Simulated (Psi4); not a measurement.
C₄H₉, doublet, at a GFN2-xTB geometry. Base run: Psi4 1.11 with B3LYP/aug-cc-pVDZ.

Input for Psi4:
```
memory 2 GB

molecule mol {
0 2
C     0.000233   -0.000387    0.115316
C    -0.001963    1.478902   -0.016333
C     1.282761   -0.737245   -0.017130
C    -1.281036   -0.741762   -0.001923
H     0.005337    1.792035   -1.069507
H    -0.892102    1.910426    0.440060
H     0.880403    1.913912    0.452315
H     1.561752   -0.879420   -1.070313
H     2.097549   -0.191163    0.457676
H     1.213157   -1.727075    0.432463
H    -1.567902   -0.892161   -1.051871
H    -1.204589   -1.728453    0.453674
H    -2.093569   -0.195149    0.475924
}

set {
  basis aug-cc-pvdz
  reference uks
}

energy('b3lyp')
print_variables()
```

Each row names what was changed in the base input (with any setting that the change needs).

```json
[
 {"change": "base", "ΔE vs base (µEh)": "0.0", "basis functions": "173", "orbitals kept": "173", "dipole (D)": "0.14", "SCF cycles": "9"},
 {"change": "s_tolerance = 1e-4 (with s_orthogonalization canonical)", "ΔE vs base (µEh)": "844", "basis functions": "173", "orbitals kept": "169", "dipole (D)": "0.15", "SCF cycles": "9"},
 {"change": "s_orthogonalization = symmetric", "ΔE vs base (µEh)": "0.0", "basis functions": "173", "orbitals kept": "173", "dipole (D)": "0.14", "SCF cycles": "9"},
 {"change": "s_orthogonalization = partialcholesky", "ΔE vs base (µEh)": "0.0", "basis functions": "173", "orbitals kept": "173", "dipole (D)": "0.14", "SCF cycles": "9"},
 {"change": "s_tolerance = 1e-3 (with s_orthogonalization canonical)", "ΔE vs base (µEh)": "4183", "basis functions": "173", "orbitals kept": "157", "dipole (D)": "0.15", "SCF cycles": "9"},
 {"change": "s_tolerance = 1e-2 (with s_orthogonalization canonical)", "ΔE vs base (µEh)": "7126", "basis functions": "173", "orbitals kept": "143", "dipole (D)": "0.13", "SCF cycles": "9"},
 {"change": "s_tolerance = 1e-5 (with s_orthogonalization canonical)", "ΔE vs base (µEh)": "0.0", "basis functions": "173", "orbitals kept": "173", "dipole (D)": "0.14", "SCF cycles": "9"},
 {"change": "puream = off", "ΔE vs base (µEh)": "-2393", "basis functions": "181", "orbitals kept": "181", "dipole (D)": "0.14", "SCF cycles": "9"},
 {"change": "s_tolerance = 1e-6 (with s_orthogonalization canonical)", "ΔE vs base (µEh)": "0.0", "basis functions": "173", "orbitals kept": "173", "dipole (D)": "0.14", "SCF cycles": "9"}
]
```

Open shells are given as the SCF converged; they aren't shown to be the lowest states, and a large step between rows can be another state.
